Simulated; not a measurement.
Molecule: SnCl2 (charge 0, triplet). SMILES: [Sn]([Cl])[Cl]
Geometry from a B3LYP-D3(BJ)/def2-TZVP optimisation:
```
Sn
Cl 1 2.3820
Cl 1 2.3820 2 119.10
```
Charge 0, spin multiplicity 3.

Quantity: vertical electron affinity (to the doublet state of charge -1; a negative value means that the extra electron is unbound and the number depends on the basis; each state is the SCF solution reached for its spin), in eV. Correlated levels leave the core frozen; radicals and triplets are spin-unrestricted; no spin-orbit term is included. Frozen are the shells of the preceding noble gas and the d and f shells that filled before the atom's block. Past Kr the def2 sets carry scalar-relativistic core potentials. Only the aug- sets hold the full diffuse shells that anions need, so the other rows hang on the basis. CBS(X,Y): correlation extrapolated as X^-3; Hartree-Fock from the larger set. [CCSD(T)-MP2]/basis is that difference in the basis named.

| level | program | vertical electron affinity (eV) |
|---|---|---|
| HF/def2-SVPD | unnamed code | 3.03 |
| HF/def2-TZVPPD | unnamed code | 2.99 |
| HF/def2-QZVPPD | unnamed code | 2.99 |
| SVWN5/def2-TZVPD | unnamed code | 4.18 |
| r2SCAN/def2-TZVPD | unnamed code | ___ |
| BHLYP/def2-TZVPD | unnamed code | ___ |
| wB97M-V/def2-TZVPD | unnamed code | 4.05 |
| B2PLYP/def2-TZVPD | unnamed code | 3.94 |
| RI-MP2/CBS(def2-TZVPPD,def2-QZVPPD) | unnamed code | 3.87 |
| SCS-MP2/def2-SVPD | unnamed code | 3.63 |
| SCS-MP2/def2-TZVPPD | unnamed code | ___ |
| CCSD/def2-SVPD | unnamed code | 3.66 |
| CCSD(T)/def2-TZVPPD | unnamed code | ___ |
| RI-MP2/CBS(def2-TZVPPD,def2-QZVPPD)+[CCSD(T)-MP2]/def2-SVPD | unnamed code | 3.91 |

Q: Fill in the missing entries.

A: 
- r2SCAN/def2-TZVPD, vertical electron affinity (eV): 3.93
- BHLYP/def2-TZVPD, vertical electron affinity (eV): 3.98
- SCS-MP2/def2-TZVPPD, vertical electron affinity (eV): 3.75
- CCSD(T)/def2-TZVPPD, vertical electron affinity (eV): 3.77
